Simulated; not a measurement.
Md15+, 86 electrons, occupied as [Xe] 4f14 5d10 5f6 7s2 (not the ground configuration).

Calculated with a radial shooting solver on a logarithmic mesh with Libxc functionals: scalar-relativistic Kohn-Sham, BLYP, spin-polarised, spherical densities, finite nucleus; open shells are filled with parallel spins first (spin-orbit coupling, left out, can overturn this in heavy ions); Fermi nuclear charge, rms radius 5.89 fm (estimated from 0.836 A^(1/3) + 0.57 fm).

Energy parts (Ry):
part                        energy
total                  -71065.1934
kinetic                 87348.5272
electron-nucleus      -181415.9804
Hartree                 24102.0450
exchange-correlation    -1099.7852

Orbitals (lengths in bohr, moments of r in powers of bohr; <r^-3> diverges for s and p1/2; r(max) is where P^2 peaks):
[
 {"orbital": "1s down", "occ.": "1", "eigenvalue (Ry)": "-10770.26", "<r^-3>": "-", "r(max)": "0.006776"},
 {"orbital": "1s up", "occ.": "1", "eigenvalue (Ry)": "-10770.25", "<r^-3>": "-", "r(max)": "0.006776"},
 {"orbital": "2s up", "occ.": "1", "eigenvalue (Ry)": "-2108.444", "<r^-3>": "-", "r(max)": "0.04154"},
 {"orbital": "2s down", "occ.": "1", "eigenvalue (Ry)": "-2108.441", "<r^-3>": "-", "r(max)": "0.04154"},
 {"orbital": "2p up", "occ.": "3", "eigenvalue (Ry)": "-1691.539", "<r^-3>": "71470", "r(max)": "0.03659"},
 {"orbital": "2p down", "occ.": "3", "eigenvalue (Ry)": "-1691.535", "<r^-3>": "71470", "r(max)": "0.03659"},
 {"orbital": "3s up", "occ.": "1", "eigenvalue (Ry)": "-564.7579", "<r^-3>": "-", "r(max)": "0.1184"},
 {"orbital": "3s down", "occ.": "1", "eigenvalue (Ry)": "-564.6563", "<r^-3>": "-", "r(max)": "0.1184"},
 {"orbital": "3p up", "occ.": "3", "eigenvalue (Ry)": "-451.4260", "<r^-3>": "18000", "r(max)": "0.1237"},
 {"orbital": "3p down", "occ.": "3", "eigenvalue (Ry)": "-451.3173", "<r^-3>": "18000", "r(max)": "0.1237"},
 {"orbital": "3d up", "occ.": "5", "eigenvalue (Ry)": "-366.8999", "<r^-3>": "1817", "r(max)": "0.1016"},
 {"orbital": "3d down", "occ.": "5", "eigenvalue (Ry)": "-366.8135", "<r^-3>": "1818", "r(max)": "0.1016"},
 {"orbital": "4s up", "occ.": "1", "eigenvalue (Ry)": "-167.9154", "<r^-3>": "-", "r(max)": "0.2625"},
 {"orbital": "4s down", "occ.": "1", "eigenvalue (Ry)": "-167.8526", "<r^-3>": "-", "r(max)": "0.2625"},
 {"orbital": "4p up", "occ.": "3", "eigenvalue (Ry)": "-130.9952", "<r^-3>": "4982", "r(max)": "0.2853"},
 {"orbital": "4p down", "occ.": "3", "eigenvalue (Ry)": "-130.9428", "<r^-3>": "4980", "r(max)": "0.2853"},
 {"orbital": "4d up", "occ.": "5", "eigenvalue (Ry)": "-98.77521", "<r^-3>": "467.3", "r(max)": "0.2876"},
 {"orbital": "4d down", "occ.": "5", "eigenvalue (Ry)": "-98.71541", "<r^-3>": "467.2", "r(max)": "0.2876"},
 {"orbital": "4f up", "occ.": "7", "eigenvalue (Ry)": "-66.45936", "<r^-3>": "108.3", "r(max)": "0.2452"},
 {"orbital": "4f down", "occ.": "7", "eigenvalue (Ry)": "-66.36320", "<r^-3>": "108.3", "r(max)": "0.2454"},
 {"orbital": "5s up", "occ.": "1", "eigenvalue (Ry)": "-55.82253", "<r^-3>": "-", "r(max)": "0.5317"},
 {"orbital": "5s down", "occ.": "1", "eigenvalue (Ry)": "-55.52188", "<r^-3>": "-", "r(max)": "0.5307"},
 {"orbital": "5p up", "occ.": "3", "eigenvalue (Ry)": "-43.75469", "<r^-3>": "1340", "r(max)": "0.5948"},
 {"orbital": "5p down", "occ.": "3", "eigenvalue (Ry)": "-43.38151", "<r^-3>": "1353", "r(max)": "0.5934"},
 {"orbital": "5d up", "occ.": "5", "eigenvalue (Ry)": "-32.33301", "<r^-3>": "111.5", "r(max)": "0.6562"},
 {"orbital": "5d down", "occ.": "5", "eigenvalue (Ry)": "-31.91512", "<r^-3>": "112.5", "r(max)": "0.6544"},
 {"orbital": "6s up", "occ.": "0", "eigenvalue (Ry)": "-24.01675", "<r^-3>": "-", "r(max)": "1.031"},
 {"orbital": "6s down", "occ.": "0", "eigenvalue (Ry)": "-23.64487", "<r^-3>": "-", "r(max)": "1.033"},
 {"orbital": "5f up", "occ.": "6", "eigenvalue (Ry)": "-21.30244", "<r^-3>": "19.50", "r(max)": "0.7423"},
 {"orbital": "5f down", "occ.": "0", "eigenvalue (Ry)": "-20.86985", "<r^-3>": "19.57", "r(max)": "0.7401"},
 {"orbital": "6p up", "occ.": "0", "eigenvalue (Ry)": "-19.91178", "<r^-3>": "400.2", "r(max)": "1.172"},
 {"orbital": "6p down", "occ.": "0", "eigenvalue (Ry)": "-19.61903", "<r^-3>": "387.3", "r(max)": "1.178"},
 {"orbital": "6d up", "occ.": "0", "eigenvalue (Ry)": "-15.75653", "<r^-3>": "33.33", "r(max)": "1.352"},
 {"orbital": "6d down", "occ.": "0", "eigenvalue (Ry)": "-15.57181", "<r^-3>": "31.72", "r(max)": "1.360"},
 {"orbital": "7s up", "occ.": "1", "eigenvalue (Ry)": "-13.43968", "<r^-3>": "-", "r(max)": "1.823"},
 {"orbital": "7s down", "occ.": "1", "eigenvalue (Ry)": "-13.40553", "<r^-3>": "-", "r(max)": "1.830"},
 {"orbital": "6f up", "occ.": "0", "eigenvalue (Ry)": "-11.71761", "<r^-3>": "6.315", "r(max)": "1.655"},
 {"orbital": "6f down", "occ.": "0", "eigenvalue (Ry)": "-11.65030", "<r^-3>": "6.072", "r(max)": "1.683"}
]

The highest occupied level is 7s down at -182.39 eV. The configuration is held as typed, so some empty levels lie below it. Summed over all electrons, <r^2> = 24.18 bohr^2, which gives a Langevin (diamagnetic) susceptibility term of -19.1 x 10^-6 cm^3/mol. The electron density at the nucleus is 1.496e+07 e/bohr^3 (large components only). Spin moment in Bohr magnetons: 6. The spin density at the nucleus is -142.4 e/bohr^3 (1s 0.4, 2s -8.2, 3s -53.7, 4s 48.2, 5s -161.3, 7s 32.1).

Time and hardware: the run behind this took 0.34 s of wall time on one thread (processor not recorded).
